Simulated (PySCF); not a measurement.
The aim was a calculation of C₄H₅, doublet, geometry from GFN2-xTB with R2SCAN/def2-SVP (PySCF).

Input for PySCF:
```python
from pyscf import gto, scf, dft

mol = gto.Mole()
mol.atom = '''
C    -1.45006822   -1.07167082   -0.63158736
C    -0.25920185   -0.56808578   -0.50436756
C     0.13180099    0.47529935    0.45030056
C     1.36582743    0.95156397    0.53475037
H    -2.41592108   -0.96137587   -0.19544851
H     0.55153888   -0.91673113   -1.13669287
H    -0.65429776    0.84357236    1.09483111
H     2.15903411    0.59378581   -0.10123445
H     1.48447817    1.29650901    0.85389857
'''
mol.basis = 'def2-svp'
mol.spin = 1
mol.verbose = 4
mol.build()

mf = dft.UKS(mol)
mf.xc = 'r2scan'
mf.kernel()
```

What the program printed (banner, timings and long lists left out):

```
PySCF version 2.14.0

[INPUT] verbose = 4
[INPUT] num. atoms = 9
[INPUT] num. electrons = 29
[INPUT] charge = 0
[INPUT] spin (= nelec alpha-beta = 2S) = 1
[INPUT] symmetry False subgroup None
[INPUT] Mole.unit = angstrom
[INPUT] Symbol           X                Y                Z      unit          X                Y                Z       unit  Magmom
[INPUT]  1 C     -1.450068220000  -1.071670820000  -0.631587360000 AA   -2.740231797736  -2.025164345488  -1.193527134137 Bohr   0.0
[INPUT]  2 C     -0.259201850000  -0.568085780000  -0.504367560000 AA   -0.489820507481  -1.073526539460  -0.953116554515 Bohr   0.0
[INPUT]  3 C      0.131800990000   0.475299350000   0.450300560000 AA    0.249067774047   0.898185598684   0.850944732138 Bohr   0.0
[INPUT]  4 C      1.365827430000   0.951563970000   0.534750370000 AA    2.581039776119   1.798195293304   1.010531744310 Bohr   0.0
[INPUT]  5 H     -2.415921080000  -0.961375870000  -0.195448510000 AA   -4.565429179763  -1.816737097065  -0.369344155354 Bohr   0.0
[INPUT]  6 H      0.551538880000  -0.916731130000  -1.136692870000 AA    1.042257430249  -1.732370765563  -2.148038212046 Bohr   0.0
[INPUT]  7 H     -0.654297760000   0.843572360000   1.094831110000 AA   -1.236443570316   1.594120726653   2.068930950554 Bohr   0.0
[INPUT]  8 H      2.159034110000   0.593785810000  -0.101234450000 AA    4.079983161494   1.122092557553  -0.191305384871 Bohr   0.0
[INPUT]  9 H      1.484478170000   1.296509010000   0.853898570000 AA    2.805257179196   2.450046946931   1.613634435458 Bohr   0.0

nuclear repulsion = 101.892501518002
number of shells = 39
number of NR pGTOs = 131
number of NR cGTOs = 81
basis = def2-svp
ecp = {}

******** <class 'pyscf.dft.uks.UKS'> ********
method = UKS
initial guess = minao
damping factor = 0
level_shift factor = 0
DIIS = <class 'pyscf.scf.diis.CDIIS'>
diis_start_cycle = 1
diis_space = 8
diis_damp = 0
SCF conv_tol = 1e-09
SCF conv_tol_grad = None
SCF max_cycles = 50
direct_scf = True
direct_scf_tol = 1e-13
number electrons alpha = 15  beta = 14
XC library pyscf.dft.libxc version 7.1.2
    S. Lehtola, C. Steigemann, M. J. T. Oliveira, and M. A. L. Marques,  SoftwareX 7, 1–5 (2018)
XC functionals = r2scan
    J. W. Furness, A. D. Kaplan, J. Ning, J. P. Perdew, and J. Sun,  J. Phys. Chem. Lett. 11, 8208–8215 (2020)
    J. W. Furness, A. D. Kaplan, J. Ning, J. P. Perdew, and J. Sun,  J. Phys. Chem. Lett. 11, 9248–9248 (2020)
    J. W. Furness, A. D. Kaplan, J. Ning, J. P. Perdew, and J. Sun,  J. Phys. Chem. Lett. 11, 8208–8215 (2020)
    J. W. Furness, A. D. Kaplan, J. Ning, J. P. Perdew, and J. Sun,  J. Phys. Chem. Lett. 11, 9248–9248 (2020)
radial grids:
    Treutler-Ahlrichs [JCP 102, 346 (1995); DOI:10.1063/1.469408] (M4) radial grids

becke partition: Becke, JCP 88, 2547 (1988); DOI:10.1063/1.454033
pruning grids: <function nwchem_prune>
grids dens level: 3
symmetrized grids: False
atomic radii adjust function: <function treutler_atomic_radii_adjust>
small_rho_cutoff = 0
Set gradient conv threshold to 3.16228e-05
tot grids = 105512
init E= -154.877424279167

cycle= 1 E= -153.858956903111  delta_E= 1.02  |g|= 0.578  |ddm|= 3.05
cycle= 2 E= -153.487969322277  delta_E= 0.371  |g|= 0.902  |ddm|= 1.77
cycle= 3 E= -154.0155785603  delta_E= -0.528  |g|= 0.203  |ddm|= 1.33
cycle= 4 E= -154.040175865221  delta_E= -0.0246  |g|= 0.0832  |ddm|= 0.347
cycle= 5 E= -154.043118520231  delta_E= -0.00294  |g|= 0.0511  |ddm|= 0.115
cycle= 6 E= -154.044592270533  delta_E= -0.00147  |g|= 0.00698  |ddm|= 0.053
cycle= 7 E= -154.044670093103  delta_E= -7.78e-05  |g|= 0.00339  |ddm|= 0.0152
cycle= 8 E= -154.044724869806  delta_E= -5.48e-05  |g|= 0.00254  |ddm|= 0.0162
cycle= 9 E= -154.044754736707  delta_E= -2.99e-05  |g|= 0.00155  |ddm|= 0.0147
cycle= 10 E= -154.04476550287  delta_E= -1.08e-05  |g|= 0.000567  |ddm|= 0.0114
cycle= 11 E= -154.044766816202  delta_E= -1.31e-06  |g|= 0.00029  |ddm|= 0.00344
cycle= 12 E= -154.044767187899  delta_E= -3.72e-07  |g|= 0.000137  |ddm|= 0.0019
cycle= 13 E= -154.044767240638  delta_E= -5.27e-08  |g|= 0.000111  |ddm|= 0.000824
cycle= 14 E= -154.044767249964  delta_E= -9.33e-09  |g|= 4.37e-05  |ddm|= 0.000219
cycle= 15 E= -154.044767251242  delta_E= -1.28e-09  |g|= 2.29e-05  |ddm|= 9.11e-05
cycle= 16 E= -154.044767251553  delta_E= -3.11e-10  |g|= 6.29e-06  |ddm|= 3.55e-05
Extra cycle  E= -154.044767251509  delta_E= 4.47e-11  |g|= 1.12e-05  |ddm|= 1.89e-05
converged SCF energy = -154.044767251509  <S^2> = 0.78055865  2S+1 = 2.0303287
```

Diagnose this run.

Atom 9 was placed far too close to atom 4. The run ends without an error, but with the wrong result: -154.04477 Eh against -155.08827 Eh for the correct input (654.8 kcal/mol). Signs: nuclear repulsion 101.89 Eh in place of 97.43 Eh. Mend: move it back to a bonding distance.
```diff
-H     1.48447817    1.29650901    0.85389857
+    H     1.62949575    1.71810851    1.24396860
 '''
```
